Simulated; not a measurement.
Reactions of `C=CCSC=C`.

Calculated with an electronic-structure code (gas phase, PBE0-D4/def2-TZVP geometries, no zero-point term in ΔE). CBS: MP2 limit from def2 TZ/QZ plus the TZ coupled-cluster correction, frozen cores. This one scheme is used for every species. Functionals use def2-TZVPP. Elements past krypton have def2 core potentials. For I, Se, Te outer-core shells are correlated without core-valence functions, which leaves a few kJ/mol of doubt a bond. Scalar relativity is left out up to krypton. One conformer a species, not always the lowest.

```csv
reaction,HF/CBS(def2) (kJ/mol),r2SCAN-D4 (kJ/mol)
`C=CCSC=C` + `BNC` → `BN(C)C=C` + `C=CSC`,3,-1
`C=CCSC=C` + SiH₄ → `C=CSC[SiH3]` + `C=C`,-14,-14
`C=CCSC=C` + `OC[SeH]` → `C=C[Se]CO` + `C=CCS`,4,11
`C=CCSC=C` + H₂Te → `C=CC[TeH]` + `C=CS`,-2,0
`C=CCSC=C` + HI → `C=CI` + `C=CCS`,14,26
`C=CCSC=C` + CH₃SH → `C=CCCS` + `C=CS`,4,5
`C=CCSC=C` + `OBS` → `C=CSBO` + `C=CSC`,23,16
```

(1) Give the CCSD(T)/CBS values in the same order. (Best estimate.)

Largest T1 diagnostic: 0.014, for `C=CSBO`.

## Answers

(1) The calculation gave: 5, -16, 6, -5, 17, 2, 21 kJ/mol.

Wall times of runs on species here: PBE0-D4/def2-TZVP vibrational analysis (15 runs), 1.5 s to 8.1 min each. They ran on 2 to 4 threads of various AMD EPYC, Arm Neoverse and Intel Xeon processors (where recorded). Some shared hosts; development build.
